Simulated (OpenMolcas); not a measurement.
## Setting up C2H3AlF2 (SMILES C=[CH][Al]([F])[F]) in OpenMolcas

C2H3AlF2: 8 atoms, total charge 0, spin state singlet. SMILES: `C=[CH][Al]([F])[F]`. The coordinates come from a PBE0-D4/def2-TZVP relaxation.

| atom | x (Å) | y (Å) | z (Å) |
| --- | --- | --- | --- |
| C | 0.4453 | 0.0013 | 1.3238 |
| C | -0.2282 | -0.5694 | 0.3226 |
| Al | -0.2806 | 0.2514 | -1.4079 |
| F | -1.0905 | -0.4019 | -2.6778 |
| F | 0.5096 | 1.6698 | -1.6603 |
| H | 0.9813 | 0.9387 | 1.1984 |
| H | 0.4946 | -0.4388 | 2.3176 |
| H | -0.7394 | -1.5082 | 0.5281 |

Settings wanted:

```json
{"method": "DFT", "reference": "RKS", "integral approximation": "none", "basis set": "def2-SVP", "task": "gradient", "functional": "BLYP", "dispersion": "none", "nucleus": "point", "integration grid": "UltraFine", "SCF convergence threshold": "1e-10"}
```

Task: Write the OpenMolcas 26.06 input and the command.

Result: One that was run (others would do as well):

test.inp:
```
* C2H3AlF2 Kohn-Sham DFT

&GATEWAY
 BASLIB=$CurrDir
 BASISSET
 C.def2-SVP....
 C1 0.445300 0.001300 1.323800 angstrom
 C2 -0.228200 -0.569400 0.322600 angstrom
 End of Basis
 BASISSET
 Al.def2-SVP....
 Al3 -0.280600 0.251400 -1.407900 angstrom
 End of Basis
 BASISSET
 F.def2-SVP....
 F4 -1.090500 -0.401900 -2.677800 angstrom
 F5 0.509600 1.669800 -1.660300 angstrom
 End of Basis
 BASISSET
 H.def2-SVP....
 H6 0.981300 0.938700 1.198400 angstrom
 H7 0.494600 -0.438800 2.317600 angstrom
 H8 -0.739400 -1.508200 0.528100 angstrom
 End of Basis

&SEWARD
 GRIDINPUT
 Grid=UltraFine
 End of Grid

&SCF
 KSDFT=BLYP
 THRESHOLDS=1e-10 1e-07 1e-07 1e-05
 PRORBITALS=0

&ALASKA
```

```bash
$ export MOLCAS_MEM=1860
$ pymolcas test.inp > test.log
```

(Basis files named in the input come from the Basis Set Exchange and aren't shown.)

Calculated total energy: -519.91338 Eh, largest force 0.996 eV/Å.

Timing: the OpenMolcas run behind this (8 atoms in its input) needed 29 s of wall time on one thread of Arm Neoverse V2. The host was shared, so the time is rough.
